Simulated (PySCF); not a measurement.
Cost against size for one kind of job: PBE0-D3(BJ)/def2-SVP geometry optimisation, gas phase (PySCF); work: geometry optimisation from a GFN2-xTB start shaken at random. Hardware: Arm Neoverse V2, one thread (shared host). The host was shared with other jobs, so the times are rough. Peak memory is the resident size of the whole Python process, interpreter and libraries included.

```tsv
species (SMILES)	atoms	electrons	basis functions	SCF cycles	gradient evaluations	wall time	peak memory
CC(=O)F	7	32	71	50	7	7.5 s	0.31 GiB
[O]=[W-2](=[O])(=[O])=[O]	5	108	88	56	7	26 s	0.33 GiB
FP(F)P(F)F	6	66	92	49	7	18 s	0.37 GiB
FP(F)[Te]P(F)F	7	118	118	45	6	?	?
O=[N+]([O-])c1ccco1	11	58	127	90	11	55 s	0.49 GiB
C[O][Zr]([Cl])([Cl])[O]C	13	108	153	130	17	?	?
```

Task: Estimate the withheld figures.

Result: `FP(F)[Te]P(F)F`: 34 s, 0.50 GiB; `C[O][Zr]([Cl])([Cl])[O]C`: 4.2 min, 0.60 GiB.

Task: With all rows, how does the wall time grow with the number of basis functions N?

Result: A straight line through log(time) against log(N) has slope 4.0 between N = 71 and 153, and the rows scatter about it by a factor of about 1.5 (standard error of the fit). This is a fit to these rows, whose iteration counts differ, not the method's formal scaling.

Task: Which species took longest, and how many times the shortest run?

Result: `C[O][Zr]([Cl])([Cl])[O]C`, at 4.2 min: about 34 times the shortest (7.5 s).
